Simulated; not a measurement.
A set of 12 reactions (isomerisation), with CCSD(T)/CBS values in kJ/mol:

```tsv
reaction	ΔE
`N[SiH2][SiH2]CO` → `C[SiH2]O[SiH2]N`	-349.3
`[CH2][Al]([CH3])[OH]`• → `C[O][Al][CH3]`•	42.2
`O=S1CC1` → `SC1CO1`	-1.6
`C=C(C=N)OC` → `CN(C)C#CO`	137.6
`C[NH][Al]([CH3])[F]` → `C[CH2][Al]([NH2])[F]`	-27.2
`C=CN1C=C1` → `CC=C=C=N`	-188.8
`C=C=C[SiH3]` → `CC#C[SiH3]`	-33.5
`O=COC[SiH3]` → `O/C=C/[SiH2]O`	-126.2
`CC(C)CC(=O)O` → `CC1CCOCO1`	113.0
`F/C(Cl)=C\[SiH3]` → `F[C@H]1[SiH2][C@@H]1Cl`	81.8
`CB(F)C=O` → `O/C=C/BF`	-5.8
`CB(F)C=O` → `OC1(F)BC1`	320.7
```

Computed with an electronic-structure code on PBE0-D4/def2-TZVP structures; ΔE is electronic, products minus reactants. CCSD(T)/CBS is the MP2 limit (def2-TZVPP, def2-QZVPP) plus CCSD(T) − MP2 in def2-TZVPP, frozen cores. This one scheme is used for every species. Double bonds are as drawn, so ΔE can hold a change between cis and trans. Functionals use def2-TZVPP. B3LYP here is the variant with VWN-RPA as its local correlation; programs differ in this. No spin–orbit coupling; open shells (•) take unrestricted orbitals. One conformer a species, not always the lowest.

Question: Give the mean, mean absolute and largest difference (level minus CCSD(T)/CBS, kJ/mol) for: r2SCAN-D4, B3LYP-D4, ωB97X-V, ωB97M-V, B2PLYP, PBE, PBE0, B3LYP, SCS-MP2/def2-TZVPP, CCSD/def2-TZVPP, CCSD(T)/def2-TZVPP, HF/def2-QZVPP, SCS-MP2/def2-QZVPP, HF/CBS(def2). (An estimate is asked.)

Answer: the program gave:
```
             level  mean  mean absolute  largest
         r2SCAN-D4   0.1            9.6    -30.8
          B3LYP-D4   0.7            8.6    -29.8
           ωB97X-V  -0.1            8.4     22.1
           ωB97M-V  -0.6            4.4    -11.2
            B2PLYP  -0.3            6.8    -24.6
               PBE   1.0           17.5     44.9
              PBE0  -2.4           12.3     28.0
             B3LYP   0.2            9.5    -34.8
SCS-MP2/def2-TZVPP  -0.9            7.4     12.5
   CCSD/def2-TZVPP  -0.3            4.4    -19.9
CCSD(T)/def2-TZVPP   1.1            4.6    -12.6
     HF/def2-QZVPP  -1.2           13.5    -32.2
SCS-MP2/def2-QZVPP  -1.5            5.5    -15.3
      HF/CBS(def2)  -1.2           13.5    -32.7
```

The largest T1 diagnostic in the set is 0.017, for `O=S1CC1` (customary mark 0.02).

CCSD(T)/CBS is a level of theory with its own doubt, and the functionals carry their triple-zeta basis error, so these figures describe this set and don't rank the functionals.

Wall times of runs on species here (8 to 17 atoms): PBE0-D4/def2-TZVPP single point (23 runs), 1 to 8 s each on 2 to 4 threads, plus one NVIDIA H100 GPU for 2 of the runs; wB97X-V/def2-TZVPP single point (23 runs), 2.5 to 11 s each on 2 to 4 threads, plus one NVIDIA H100 GPU for 2 of the runs; MP2/def2-QZVPP single point (22 runs), 7 to 40 s each on 2 to 4 threads, plus one NVIDIA H100 GPU for 2 of the runs; PBE0-D4/def2-TZVP vibrational analysis (15 runs), 57 s to 3.8 min each on 2 to 4 threads. They ran on various AMD EPYC, Arm Neoverse and Intel Xeon processors (where recorded). Some hosts and some GPUs were shared, so the times are rough. The program was a development build.
